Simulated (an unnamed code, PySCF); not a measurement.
System: sum formula NH4F (charge 0, singlet). 
Geometry from a B3LYP-D3(BJ)/def2-TZVP (unnamed code) optimisation:
```
N
H 1 1.0140
H 1 1.0140 2 107.87
H 1 1.0140 2 107.87 3 -116.29
H 1 1.6757 2 111.02 3 121.86
F 5 0.9622 2 155.10 1 -180.00
```
Charge 0, spin multiplicity 1.

Dipole moments at this geometry, in debye (magnitudes).

| level | program | dipole (D) |
|---|---|---|
| HF/def2-TZVPD | PySCF | 4.78 |
| SVWN5/def2-TZVPD | unnamed code | 4.78 |
| M06-L/def2-TZVPD | PySCF | 4.59 |
| B97M-V/def2-TZVPD | unnamed code | 4.60 |
| PBE0/def2-TZVPD | unnamed code | 4.71 |
| TPSSh/def2-TZVPD | PySCF | 4.67 |
| PW6B95/def2-TZVPD | PySCF | 4.69 |
| CAM-B3LYP/def2-TZVPD | unnamed code | … |
| wB97M-V/def2-TZVPD | unnamed code | 4.69 |
| CCSD(T)/aug-cc-pVDZ | unnamed code | … |

What belongs in the gaps?


- CAM-B3LYP/def2-TZVPD, dipole (D): 4.75
- CCSD(T)/aug-cc-pVDZ, dipole (D): 4.61
